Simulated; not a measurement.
Reaction (formal exchange of groups at the Si–C bond): `BC(O)[SiH3]` + `BNC` → `CNB[SiH3]` + `BCO`

Gas-phase electronic energies from the program, PBE0-D4/def2-TZVP geometries. CCSD(T)/CBS is the MP2 limit (def2-TZVPP, def2-QZVPP) plus CCSD(T) − MP2 in def2-TZVPP, frozen cores. Functionals use def2-TZVPP. Each species was taken in one conformer, which may not be the lowest. Close contacts that the SMILES don't draw, and that count in the energies: O···B 1.68 Å in `BCO`.

Task: Is it downhill or uphill in electronic energy at CCSD(T)/CBS, and by how much? (Best estimate.)

Result: the program gave: Uphill: ΔE = +0.12 eV.

Task: What do these levels give: LDA (SPW92), revPBE-D4, B97M-V, r2SCANh-D4, revPBE, LC-ωPBE? (An estimate is asked.)

Result: The calculation gave: LDA (SPW92) 0.03, revPBE-D4 0.10, B97M-V 0.09, r2SCANh-D4 0.12, revPBE 0.05, LC-ωPBE 0.03 eV.

Largest T1 diagnostic among the species: 0.014.

At CCSD(T), def2-SVP lies −0.15 eV from the extrapolated value and def2-TZVPP −0.05 eV. Leaving LDA and LC-ωPBE aside and taking each functional with its dispersion term where it has one, the values, not all of them listed here, spread over 0.15 eV, from PBE-D4 to BHLYP-D4. From BLYP to BHLYP (50 % exact exchange), in def2-TZVPP and without D4, ΔE moves by +0.06 eV.

Wall-clock times of runs on species here (8 to 12 atoms): revPBE-D4/def2-TZVPP single point (4 runs), 0.75 to 3 s each; CCSD(T)/def2-TZVPP single point (4 runs), 10 s to 9.9 min each. They ran on 2 to 4 threads of Arm Neoverse V1 or Arm Neoverse V2. The hosts were shared with other jobs. The program was a development build.
